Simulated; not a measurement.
One elementary step

Start structure (C₂H₈OSi, closed shell), relaxed at PBE0-D4/def2-TZVP:

```tsv
atom	x (Å)	y (Å)	z (Å)
Si1	-0.1998	0.6674	0.0318
O2	0.2333	-0.9159	0.1546
C3	0.1890	-1.6188	1.3722
H4	-0.8275	-1.6505	1.7826
H5	0.6518	1.4953	0.9367
H6	-1.6150	0.8395	0.4760
C7	0.0161	1.1690	-1.7410
H8	0.8515	-1.1689	2.1214
H9	0.5194	-2.6433	1.1910
H10	-0.2568	2.2189	-1.8758
H11	-0.6167	0.5646	-2.3945
H12	1.0545	1.0427	-2.0549
```

The step: C₂H₈OSi (CO[SiH2]C) → CH₆Si ([CH3][SiH3]) + CH₂O ([CH2][O]); bonds formed: Si1–H4; bonds broken: Si1–O2, C3–H4. Program: an electronic-structure code. Basis: def2-TZVPP and def2-QZVPP. Cores are frozen in the correlated methods. Extrapolation: Hartree–Fock as exp(−7.88 √X), correlation as X^−2.97. Energies below are by CCSD(T) at an estimated basis limit (MP2 extrapolated from triple and quadruple zeta, plus CCSD(T) − MP2 in triple zeta).

(1) What are the electronic barrier and the energy of the step, from the start structure to the end structure? (Judge from chemistry; the value comes from the calculation.)

No T1 diagnostic of these runs exceeds 0.016.

## Answers

(1) Computed: Barrier 3.446 eV; step energy 1.970 eV (uphill); reverse barrier, their difference, 1.477 eV. Barrier and step energy count from the start structure, the reverse barrier from the end structure.

The saddle point: One imaginary mode of 636i cm⁻¹.
| pair | start (Å) | saddle (Å) | end (Å) |
| --- | --- | --- | --- |
| Si1–H4 | 2.97 | 1.60 | 1.49 |
| Si1–O2 | 1.65 | 2.16 | 3.32 |
| C3–H4 | 1.10 | 1.43 | 3.31 |

Zero-point energy (harmonic, PBE0-D4): ZPE is 2.611 eV at the start and 2.471 eV at the saddle, so the barrier goes from 3.446 to 3.307 eV.

First-order rate constant out of the start structure at 898 K by transition-state theory, with harmonic vibrational free energies alone and no tunnelling: ΔA‡ = 3.445 eV, so k = (kB T/h) exp(−ΔA‡/kB T) ≈ 10^-6 s⁻¹ (an order of magnitude at best: rotation, the number of equivalent paths and anharmonicity are left out).

Labels in which every atom is bracketed show which atoms are joined, not bond orders.

For scale, one of the runs: CCSD(T)/def2-TZVPP, 247 basis functions, launched by `dft run in.yaml --threads 4 --pin off --events-out ev --progress --plain --max-ram 9574MiB`. Hardware: 4 CPU threads of an Arm Neoverse V1, shared host. Wall time 2 min; peak host memory 5.1 GiB.
